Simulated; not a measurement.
Neutral francium inside a hard spherical wall (all orbitals vanish at R), configuration held at [Rn] 7s1 and not refilled when levels cross. All-electron calculation, scalar-relativistic Kohn-Sham, r2SCAN, spin-polarised, spherical densities, finite nucleus; open shells are filled with parallel spins first (spin-orbit coupling, left out, can overturn this in heavy ions); meta-GGA in the generalised Kohn-Sham scheme; Fermi nuclear charge, rms radius 5.6951 fm. Program: a radial shooting solver on a logarithmic mesh with Libxc functionals. Eigenvalues in eV for spin up, with the zero of energy where the potential of the charges vanishes at infinity; a dash marks a level that is unbound or too diffuse for the functional's potential to be trusted. A positive occupied level is held by the wall or, in an anion where self-interaction has pushed it up, behind a barrier. The pressure on the wall is -dE/dV.

R (bohr) = free: E (hartree) -24251.3150; kinetic (hartree) 27898.223; e(5d) -58.932; e(6s) -29.256; e(6p) -12.679; e(7s) -2.434; e(7p, empty) -0.648; e(6d, empty) -; pressure (GPa) 0
R (bohr) = 20: E (hartree) -24251.3150; kinetic (hartree) 27898.223; e(5d) -58.932; e(6s) -29.256; e(6p) -12.679; e(7s) -2.434; e(7p, empty) -0.641; e(6d, empty) -0.193; pressure (GPa) < 0.0001
R (bohr) = 15: E (hartree) -24251.3149; kinetic (hartree) 27898.225; e(5d) -58.914; e(6s) -29.238; e(6p) -12.661; e(7s) -2.422; e(7p, empty) -0.566; e(6d, empty) -0.138; pressure (GPa) 0.00123
R (bohr) = 12: E (hartree) -24251.3135; kinetic (hartree) 27898.237; e(5d) -58.813; e(6s) -29.137; e(6p) -12.564; e(7s) -2.343; e(7p, empty) -0.272; e(6d, empty) 0.043; pressure (GPa) 0.0189
R (bohr) = 7: E (hartree) -24251.2558; kinetic (hartree) 27898.505; e(5d) -57.644; e(6s) -27.991; e(6p) -11.519; e(7s) -0.366; e(7p, empty) 4.220; e(6d, empty) 1.994; pressure (GPa) 2.17
R (bohr) = 6: E (hartree) -24251.1810; kinetic (hartree) 27898.837; e(5d) -56.773; e(6s) -27.205; e(6p) -10.812; e(7s) 1.805; e(7p, empty) 8.067; e(6d, empty) 3.448; pressure (GPa) 7.62
R (bohr) = 5: E (hartree) -24250.9646; kinetic (hartree) 27899.821; e(5d) -54.756; e(6s) -25.512; e(6p) -9.182; e(7s) 7.077; e(7p, empty) 16.267; e(6d, empty) 6.596; pressure (GPa) 34.6
R (bohr) = 3.5: E (hartree) -24249.0611; kinetic (hartree) 27907.828; e(5d) -44.238; e(6s) -16.818; e(6p) 0.977; e(7s) 38.546; e(7p, empty) 57.712; e(6d, empty) 23.907; pressure (GPa) 624
R (bohr) = 3: E (hartree) -24246.4824; kinetic (hartree) 27917.724; e(5d) -35.566; e(6s) -8.385; e(6p) 11.955; e(7s) 70.405; e(7p, empty) 96.229; e(6d, empty) 41.241; pressure (GPa) 2040
R (bohr) = 2.5: E (hartree) -24239.8522; kinetic (hartree) 27941.911; e(5d) -20.205; e(6s) 10.312; e(6p) 36.625; e(7s) 135.86; e(7p, empty) 172.27; e(6d, empty) 77.495; pressure (GPa) 8010
R (bohr) = 2: E (hartree) -24219.7275; kinetic (hartree) 28011.578; e(5d) 12.360; e(6s) 61.698; e(6p) 102.40; e(7s) 288.05; e(7p, empty) 342.62; e(6d, empty) 164.18; pressure (GPa) 41200

Time and hardware: 11 timed runs behind this needed 0.28 to 0.33 s of wall time each (median 0.28 s), on one thread (processor not recorded).
